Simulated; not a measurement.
Results of a calculation; reference values are marked as such.
Species: the curium ion Cm+. Configuration: [Rn] 5f7 7s2. Code: a radial shooting solver on a logarithmic mesh with Libxc functionals. Model: Dirac Kohn-Sham, PBE, spin-unpolarised, spherical densities, finite nucleus; open shells fill j = l - 1/2 first; Fermi nuclear charge, rms radius 5.8153 fm.

Normalised radial functions P(r) = r R(r) (large component), r in bohr:

| r | 6s1/2 |
|---|---|
| 0.0007229 | 0.0636 |
| 0.0009876 | 0.0771 |
| 0.00136 | 0.0925 |
| 0.001858 | 0.1085 |
| 0.002559 | 0.1242 |
| 0.003496 | 0.1361 |
| 0.004814 | 0.1402 |
| 0.006576 | 0.1300 |
| 0.009056 | 0.0970 |
| 0.01237 | 0.0365 |
| 0.01704 | -0.0529 |
| 0.02328 | -0.1480 |
| 0.03206 | -0.2070 |
| 0.04379 | -0.1644 |
| 0.06031 | 0.0133 |
| 0.08239 | 0.2307 |
| 0.1135 | 0.2687 |
| 0.155 | -0.0221 |
| 0.2135 | -0.3782 |
| 0.2916 | -0.2398 |
| 0.4016 | 0.3647 |
| 0.5531 | 0.5385 |
| 0.7556 | -0.1476 |
| 1.041 | -0.9248 |
| 1.422 | -0.9782 |
| 1.958 | -0.5299 |
| 2.674 | -0.1625 |
| 3.683 | -0.0248 |
| 5.032 | -0.0017 |
| 6.929 | 0.0000 |
| 9.466 | 0.0000 |

6s1/2: eigenvalue -63.148 eV, 5 radial nodes at r = 0.0142, 0.0592, 0.152, 0.334, 0.718 bohr, <r> = 1.35 bohr, 90 % of the charge inside 1.91 bohr.

The run behind this took 4.2 s of wall time on one thread (processor not recorded).
